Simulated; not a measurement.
A set of 12 reactions (redistribution), with CCSD(T)/CBS values in kJ/mol:

| reaction | ΔE |
| --- | --- |
| `O[SiH](F)NBS` + `C[SiH2]F` → `O[SiH](F)[SiH2]F` + `CNBS` | 177.8 |
| `B[BH][GeH3]` + `O[C@@H]1S[Si@H]1F` → `F[Si@H]1S[C@@H]1[GeH3]` + `BBO` | -200.5 |
| `F[SiH]1BC1` + `F[SiH](F)F` → `B1C[SiH2]1` + `F[Si](F)(F)F` | -27.1 |
| `F[SiH]1BC1` + `COB(O)O[SiH3]` → `F[SiH]1CB1[SiH3]` + `COB(O)O` | 57.7 |
| `C=[C]([SiH3])[GeH3]` + `[F][InH][F]` → `[F][InH][GeH3]` + `C=C(F)[SiH3]` | 76.2 |
| `F[SiH]1BC1` + `F[SiH](Cl)C[SiH3]` → `[SiH3][SiH]1BC1` + `FC[SiH](F)Cl` | 235.6 |
| `[CH3][Al]([CH3])[F]` + `FC([SiH3])B[SiH3]` → `[CH3][Al]([CH3])[BH][SiH3]` + `FC(F)[SiH3]` | 305.7 |
| `NPB[SiH3]` + `[CH3][AlH2]` → `N[PH][AlH2]` + `CB[SiH3]` | 11.6 |
| `[CH3][Ge][O][SiH3]` + `C[SiH](Cl)[NH][AlH2]` → `[SiH3][O][Ge][Cl]` + `C[SiH](C)[NH][AlH2]` | -36.3 |
| `[F][Ga]([SH])[SH]` + `COB(S)OC` → `C[O][Ga]([F])[SH]` + `COB(S)S` | 99.1 |
| `OC[SiH](F)S` + `CS[S][GeH3]` → `CS[SiH](F)S` + `OC[S][GeH3]` | -56.2 |
| `F[SiH](F)[NH][GeH3]` + `BBCC` → `CC[BH][GeH3]` + `BN[SiH](F)F` | -127.6 |

Calculated with an electronic-structure code (gas phase, PBE0-D4/def2-TZVP geometries, no zero-point term in ΔE). CBS: MP2 limit from def2 TZ/QZ plus the TZ coupled-cluster correction, frozen cores. This one scheme is used for every species. DFT in def2-TZVPP. B3LYP here is the variant with VWN-RPA as its local correlation; programs differ in this. Elements past krypton have def2 core potentials. For Ga, Ge, In outer-core shells are correlated without core-valence functions, which leaves a few kJ/mol of doubt a bond. Scalar relativity is left out up to krypton. Each species was taken in one conformer, which may not be the lowest.

Problem. Give the mean, mean absolute and largest difference (level minus CCSD(T)/CBS, kJ/mol) for: ωB97M-V, B2PLYP, PBE, r2SCAN, PBE0, B3LYP, HF/def2-TZVPP, SCS-MP2/def2-TZVPP, CCSD/def2-TZVPP, CCSD(T)/def2-TZVPP, SCS-MP2/def2-QZVPP, HF/CBS(def2), MP2/CBS(def2), CCSD/CBS(def2). (Best estimate.)

Solution. The calculation gave: 
```json
{"level": "ωB97M-V", "mean": "0.3", "mean absolute": "3.9", "largest": "-14.4"}
{"level": "B2PLYP", "mean": "-0.8", "mean absolute": "3.5", "largest": "-10.9"}
{"level": "PBE", "mean": "-7.3", "mean absolute": "15.6", "largest": "33.9"}
{"level": "r2SCAN", "mean": "-0.7", "mean absolute": "6.5", "largest": "23.1"}
{"level": "PBE0", "mean": "-5.7", "mean absolute": "10.6", "largest": "-26.3"}
{"level": "B3LYP", "mean": "-3.3", "mean absolute": "9.7", "largest": "-26.5"}
{"level": "HF/def2-TZVPP", "mean": "-1.9", "mean absolute": "12.8", "largest": "-32.9"}
{"level": "SCS-MP2/def2-TZVPP", "mean": "0.6", "mean absolute": "4.1", "largest": "-12.3"}
{"level": "CCSD/def2-TZVPP", "mean": "-1.7", "mean absolute": "3.5", "largest": "-9.7"}
{"level": "CCSD(T)/def2-TZVPP", "mean": "-1.7", "mean absolute": "2.1", "largest": "-6.1"}
{"level": "SCS-MP2/def2-QZVPP", "mean": "1.9", "mean absolute": "5.2", "largest": "-12.3"}
{"level": "HF/CBS(def2)", "mean": "-0.9", "mean absolute": "12.8", "largest": "-30.3"}
{"level": "MP2/CBS(def2)", "mean": "3.9", "mean absolute": "7.3", "largest": "19.2"}
{"level": "CCSD/CBS(def2)", "mean": "0.0", "mean absolute": "2.4", "largest": "-5.7"}
```

The largest T1 diagnostic in the set is 0.017, for `[F][InH][F]` (customary mark 0.02).

CCSD(T)/CBS is a level of theory with its own doubt, and the functionals carry their triple-zeta basis error, so these figures describe this set and don't rank the functionals.

Wall-clock times of runs on species here (4 to 15 atoms): PBE0-D4/def2-TZVPP single point (46 runs), 0.9 to 6.5 s each on 2 to 4 threads, plus one NVIDIA H100 GPU for 2 of the runs; B97M-V/def2-TZVPP single point (30 runs), 2.3 to 16 s each on 2 to 4 threads; MP2/def2-QZVPP single point (43 runs), 3.4 to 35 s each on 2 to 4 threads, plus one NVIDIA H100 GPU for 4 of the runs; CCSD(T)/def2-QZVPP single point (3 runs), 11 s to 6.2 min each on 2 threads, plus one NVIDIA H100 GPU for 2 of the runs; CCSD(T)/def2-TZVPP single point (46 runs), 1.9 s to 10 min each on 2 to 4 threads, plus one NVIDIA H100 GPU for 7 of the runs; PBE0-D4/def2-TZVP vibrational analysis (30 runs), 24 s to 7.9 min each on 2 to 4 threads, plus one NVIDIA H100 GPU for one of the runs. They ran on various AMD EPYC, Arm Neoverse and Intel Xeon processors (where recorded). Some hosts and some GPUs were shared with other jobs. The program was a development build.
